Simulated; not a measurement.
Program: an electronic-structure code. Geometries: PBE0-D4/def2-TZVP. ΔE: electronic, gas phase. CCSD(T)/CBS is the MP2 limit (def2-TZVPP, def2-QZVPP) plus CCSD(T) − MP2 in def2-TZVPP, frozen cores. This one scheme is used for every species. DFT in def2-TZVPP. Each species was taken in one conformer, which may not be the lowest.

`N[SiH2]CS[SiH3]` + `BO` → `BO[SiH2]N` + `CS[SiH3]`  (ligand exchange at the Si–C bond)

```json
{"level": "r2SCAN-D4", "ΔE (kJ/mol)": "-102.4"}
{"level": "r2SCAN", "ΔE (kJ/mol)": "-103.9"}
{"level": "CCSD/def2-TZVPP", "ΔE (kJ/mol)": "-106.2"}
{"level": "SCS-MP2/def2-QZVPP", "ΔE (kJ/mol)": "-107.7"}
```

**Question.** What does CCSD(T)/CBS give? (Best estimate.)

**Answer.** The program gave: -102.7 kJ/mol. The listed levels differ from it by 0.3, -1.2, -3.5, -5.0 kJ/mol.

Largest T1 diagnostic among the species: 0.014.

From PBE to PBE0 (25 % exact exchange), in def2-TZVPP and without D4, ΔE moves by −4.1 kJ/mol. The D4 term adds +7.8 kJ/mol with B3LYP and +4.5 kJ/mol with PBE0; it sums over pairs of atoms, weighted by their polarisabilities, and B3LYP, whose exchange is more repulsive, gets the larger term.

B3LYP here is the variant with VWN-RPA as its local correlation; programs differ in this.

CCSD(T)/CBS has its own doubt, a few kJ/mol and more with outer-core shells, so smaller differences from it don't rank the levels.

Wall-clock times of runs on species here (5 to 14 atoms): PBE0-D4/def2-TZVPP single point (4 runs), 0.65 to 2.8 s each on 2 to 4 threads, plus one NVIDIA H100 GPU for one of the runs; PBE0-D4/def2-TZVP vibrational analysis (3 runs), 13 s to 1.9 min each on 2 to 4 threads. They ran on AMD EPYC 7R13 or Arm Neoverse V2 (where recorded). Some hosts and some GPUs were shared, and the program was a development build.
